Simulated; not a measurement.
Results of a calculation; reference values are marked as such.
Species: U23+. Configuration: [Xe] 4f14 5d1. Level of theory: scalar-relativistic Kohn-Sham, BLYP, spin-polarised, spherical densities, finite nucleus; open shells are filled with parallel spins first (spin-orbit coupling, left out, can overturn this in heavy ions); Fermi nuclear charge, rms radius 5.8571 fm (a radial shooting solver on a logarithmic mesh with Libxc functionals).

Radial electron density D(r) = 4 pi r^2 rho(r):

r (bohr)  D(r) (e/bohr)  spin D(r)
0.001384          33.25  -0.000143
0.001585          39.19  -0.000168
0.001816          45.93  -0.000195
0.002064          53.01  -0.000223
0.002365          61.31  -0.000254
0.002709          70.32  -0.000288
0.003079          79.31  -0.000320
0.003528          89.21  -0.000354
0.004042          99.14  -0.000387
0.004593          108.1  -0.000414
0.005263          116.9  -0.000438
0.005981          123.8  -0.000456
0.006853          129.3  -0.000467
0.007851          132.3  -0.000469
0.008923          132.8  -0.000461
0.01022           130.9  -0.000432
0.01171           126.9  -0.000358
0.01331           122.4  -0.000196
0.01525           118.3   0.000190
0.01747           116.8    0.00103
0.01986           119.3    0.00263
0.02275           127.0    0.00591
0.02586           138.9     0.0115
0.02963           154.4     0.0219
0.03394           169.2     0.0390
0.03858           178.4     0.0638
0.0442            179.9      0.102
0.05063           172.1      0.152
0.05755           159.3      0.209
0.06593           146.4      0.271
0.07494           141.5      0.316
0.08585           147.3      0.332
0.09836           161.0      0.295
0.1118            171.9      0.210
0.1281            170.9     0.0911
0.1467            153.6    0.00171
0.1668            129.4     0.0105
0.1911            109.5      0.157
0.2189            105.6      0.402
0.2488            113.9      0.601
0.285             122.3      0.627
0.324             118.0      0.429
0.3712            98.43      0.119
0.4252            72.25    -0.0129
0.4833            51.39      0.237
0.5537            37.45      0.873
0.6344            29.17       1.57
0.721             22.37       1.91
0.826             14.62       1.74
0.9464            7.690       1.20
1.076             3.318      0.657
1.232             1.030      0.260
1.401            0.2583     0.0815
1.605           0.04291     0.0171
1.838          0.004828    0.00240
2.089         0.0004105   0.000246

D(r) has 4 maxima, at r = 0.00857, 0.0421, 0.119, 0.292 bohr, and minima at 0.0173, 0.0749, 0.210 bohr, inside which lie 1.85, 10.83, 30.19 electrons.

The calculation behind this took 0.28 s (wall time) on one thread (processor not recorded).
